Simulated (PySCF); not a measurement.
Cartesian coordinates in Å; atom numbers follow the order of the lines, from 1:
```xyz
23

In    1.4454   -0.1235    1.1357
C     0.6375   -0.3370    3.1088
H    -0.4508   -0.1899    3.0627
H     1.0709    0.4037    3.7957
H     0.8447   -1.3435    3.4999
C     3.2758   -0.0215    0.0283
H     3.0368   -0.0594   -1.0437
H     3.9299   -0.8689    0.2782
H     3.8114    0.9138    0.2447
O     0.1783    1.4477    0.2383
C    -0.8262    1.3458   -0.5148
C    -1.5083    2.6351   -0.8735
C    -1.3448    0.1351   -1.0361
C    -0.8059   -1.1256   -0.7973
C    -1.4605   -2.3361   -1.4798
F    -2.5557   -2.0171   -2.1714
F    -1.8043   -3.2433   -0.5705
F    -0.5965   -2.8998   -2.3227
O     0.1833   -1.4508   -0.0899
H    -0.7703    3.3156   -1.3245
H    -1.8621    3.1180    0.0506
H    -2.3524    2.4984   -1.5599
H    -2.2190    0.1929   -1.6808
```

Geometry: PBE0-D3(BJ)/def2-SVP; GIAO shifts from PySCF 2.14.0 with density-fitted response routines, gas phase, scalar relativity only through the core potential, averaged over equivalent atoms.

At PBE0/pcSseg-1 (def2-TZVP on In) (304 basis functions):
```json
{"atoms": "C11", "δ (ppm)": "203.7"}
{"atoms": "C14", "δ (ppm)": "180.5"}
{"atoms": "C15", "δ (ppm)": "122.9"}
{"atoms": "C13", "δ (ppm)": "97.8"}
{"atoms": "C12", "δ (ppm)": "30.8"}
{"atoms": "C2/C6", "δ (ppm)": "-8.7"}
{"atoms": "H23", "δ (ppm)": "5.83"}
{"atoms": "H20/H21/H22", "δ (ppm)": "2.10"}
{"atoms": "H3/H4/H5/H7/H8/H9", "δ (ppm)": "0.02"}
{"atoms": "O10", "δ (ppm)": "375.2"}
{"atoms": "O19", "δ (ppm)": "309.5"}
{"atoms": "F16/F17/F18", "δ (ppm)": "-92.4"}
```

Referencing at the same level of theory: 13C (σ = 184.41 ppm) and 1H (σ = 31.27 ppm) against TMS; H2O for 17O (σ = 334.56 ppm); CFCl3 for 19F (σ = 177.25 ppm).

Task: What do these become at KT2/pcSseg-1 (def2-TZVP on In)?

Result: 
```json
{"atoms": "C11", "δ at KT2/pcSseg-1 (def2-TZVP on In)": "187.2", "change": "-16.5"}
{"atoms": "C14", "δ at KT2/pcSseg-1 (def2-TZVP on In)": "167.3", "change": "-13.2"}
{"atoms": "C15", "δ at KT2/pcSseg-1 (def2-TZVP on In)": "122.8", "change": "-0.1"}
{"atoms": "C13", "δ at KT2/pcSseg-1 (def2-TZVP on In)": "92.2", "change": "-5.6"}
{"atoms": "C12", "δ at KT2/pcSseg-1 (def2-TZVP on In)": "29.6", "change": "-1.2"}
{"atoms": "C2/C6", "δ at KT2/pcSseg-1 (def2-TZVP on In)": "-5.7", "change": "+3.0"}
{"atoms": "H23", "δ at KT2/pcSseg-1 (def2-TZVP on In)": "5.58", "change": "-0.25"}
{"atoms": "H20/H21/H22", "δ at KT2/pcSseg-1 (def2-TZVP on In)": "2.02", "change": "-0.08"}
{"atoms": "H3/H4/H5/H7/H8/H9", "δ at KT2/pcSseg-1 (def2-TZVP on In)": "0.12", "change": "+0.10"}
{"atoms": "O10", "δ at KT2/pcSseg-1 (def2-TZVP on In)": "358.4", "change": "-16.8"}
{"atoms": "O19", "δ at KT2/pcSseg-1 (def2-TZVP on In)": "300.5", "change": "-9.0"}
{"atoms": "F16/F17/F18", "δ at KT2/pcSseg-1 (def2-TZVP on In)": "-116.5", "change": "-24.1"}
```

References, each an isolated molecule treated in the same way: 13C (σ = 183.22 ppm) and 1H (σ = 31.18 ppm) vs TMS; H2O for 17O (σ = 330.66 ppm); 19F (σ = 138.57 ppm) vs CFCl3.

The largest change is at F16/F17/F18 (fluorine bonded to C). Cost: 304 basis functions. The order of the carbon signals is the same at both levels.

In is described by an effective core potential, so it has no shielding of its own here; spin–orbit effects on the atoms bonded to it, which can be large, are absent, and the values of these neighbours are rough. Unscaled 19F shifts against computed CFCl3 carry errors that often reach 10 to 50 ppm. Unscaled 17O shifts of doubly bonded oxygen tend to come out too high, by tens of ppm or more. Experimental scales use liquid or dissolved standards, which lie at an offset from isolated H2O (liquid H2O: subtract about 36 ppm).

Wall-clock times with 23 atoms in the input: PBE0/pcSseg-1 In:def2-TZVP NMR shielding, 45 s; KT2/pcSseg-1 In:def2-TZVP NMR shielding, 46 s. They ran on 2 threads of AMD EPYC 9R45. This isn't a like-for-like benchmark. The hosts were shared, so the times are rough.
